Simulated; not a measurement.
The protactinium ion Pa47+, 44 electrons, occupied as [Kr] 4d8. Method: non-relativistic Kohn-Sham, LB94 model potential, spin-polarised, spherical densities, point nucleus; open shells are filled with parallel spins first (spin-orbit coupling, left out, can overturn this in heavy ions); relativity is left out, which matters for an element this heavy; computed with a radial shooting solver on a logarithmic mesh with Libxc functionals.

Normalised radial functions P(r) = r R(r), r in bohr:

r,4s up
0.001277,0.1803
0.00144,0.2002
0.001624,0.2218
0.001831,0.2452
0.002064,0.2703
0.002327,0.2971
0.002624,0.3255
0.002958,0.3551
0.003336,0.3855
0.003761,0.4164
0.00424,0.4470
0.004781,0.4763
0.00539,0.5032
0.006078,0.5262
0.006853,0.5437
0.007726,0.5534
0.008711,0.5531
0.009822,0.5401
0.01107,0.5116
0.01249,0.4649
0.01408,0.3973
0.01587,0.3070
0.0179,0.1930
0.02018,0.0561
0.02275,-0.1010
0.02565,-0.2724
0.02892,-0.4490
0.03261,-0.6178
0.03677,-0.7624
0.04146,-0.8632
0.04674,-0.8996
0.0527,-0.8526
0.05942,-0.7086
0.067,-0.4641
0.07554,-0.1304
0.08517,0.2631
0.09603,0.6675
0.1083,1.0186
0.1221,1.2449
0.1376,1.2815
0.1552,1.0873
0.175,0.6607
0.1973,0.0504
0.2224,-0.6478
0.2508,-1.3090
0.2828,-1.8107
0.3188,-2.0656
0.3595,-2.0469
0.4053,-1.7941
0.457,-1.3976
0.5152,-0.9653
0.5809,-0.5870
0.655,-0.3111
0.7385,-0.1418
0.8327,-0.0547
0.9388,-0.0176
1.059,-0.0046

4s up: eigenvalue -2972.9 eV, 3 radial nodes at r = 0.0211, 0.0787, 0.199 bohr, <r> = 0.341 bohr, 90 % of the charge inside 0.481 bohr.

Cost: the calculation behind this took 0.14 s of wall time on one thread (processor not recorded).
